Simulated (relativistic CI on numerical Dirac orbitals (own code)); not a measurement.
Radial parameters of Md40+

Computed by Dirac-Coulomb-Breit CI, orbitals from a KLI potential per configuration, model QED, unscaled Slater integrals (own radial code, finite nucleus).

Slater integrals F^k, G^k are unscaled and averaged over j, outside the closed core [Kr]; ζ comes from projecting the Hamiltonian with its Breit term on Σ l·s of the shell.

- 4d10.4f14.5p: ζ(5p) = 744310 cm⁻¹; <r>(5p) = 0.5487, <r^2>(5p) = 0.3377 (bohr units).
- 4d10.4f14.5d: ζ(5d) = 81199 cm⁻¹; <r>(5d) = 0.5862, <r^2>(5d) = 0.3871 (bohr units).
- 4d10.4f13.5s2: ζ(4f) = 46931 cm⁻¹; <r>(4f) = 0.2853, <r^2>(4f) = 0.09335 (bohr units).

Averages of the first 10 configurations, taken without configuration mixing, which lowers the lowest level and can move excited configurations by several eV; other configurations of the list can lie among them:

```csv
Configuration,Parity,States,Average energy above the lowest level (eV)
4d10.4f14.5s,even,2,0.2
4d10.4f14.5p,odd,6,180.7
4d10.4f14.5d,even,10,377.1
4d10.4f13.5s2,odd,14,275.5
4d10.4f14.5f,odd,14,555.7
4d10.4f12.5s.5p2,even,2730,919.3
4d10.4f14.5g,even,18,711.6
4d10.4f13.5s.5p,even,168,452.1
4d10.4f13.5p2,odd,210,637.1
4d10.4f12.5s2.5p,odd,546,738.3
```

The calculation behind this needed 1.2 s (wall time) on one thread (processor not recorded).
